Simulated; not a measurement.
Reactions of C4H10S, SMILES `CCCCS`.

Program: an electronic-structure code. Geometries: PBE0-D4/def2-TZVP. ΔE: electronic, gas phase. CCSD(T)/CBS is the MP2 limit (def2-TZVPP, def2-QZVPP) plus CCSD(T) − MP2 in def2-TZVPP, frozen cores. This one scheme is used for every species. Triplets are unrestricted, without spin–orbit coupling. One conformer a species, not always the lowest.

(1) Order these by ΔE at CCSD(T)/CBS, lowest first. (Estimate.)
A. `CCCCS` → `[CH2]` (triplet) + `CCCS`
B. `CCCCS` + `CCC(C)C(=O)O` → `CCC(C)C(=O)OC` + `CCCS`
C. `CCCCS` + `NC(N)=O` → `CNC(N)=O` + `CCCS`
D. `CCCCS` + `BCl` → `SCBCl` + propane
E. `CCCCS` + `CC(N)=O` → `CCCCNC(C)=O` + H₂S
F. `CCCCS` + `[SiH3][SiH2]S` → `[SiH3][SiH2]SCS` + propane

Largest T1 diagnostic: 0.014, for `CC(N)=O`.

## Answers

(1) D (-9.7 kcal/mol), E (+0.9 kcal/mol), F (+2.9 kcal/mol), C (+6.6 kcal/mol), B (+9.9 kcal/mol), A (+104.4 kcal/mol).

Wall times of runs on species here: PBE0-D4/def2-TZVP vibrational analysis (11 runs), 1.9 s to 4.7 min each. They ran on 2 to 4 threads of various AMD EPYC, Arm Neoverse and Intel Xeon processors (where recorded). Some shared hosts; development build.
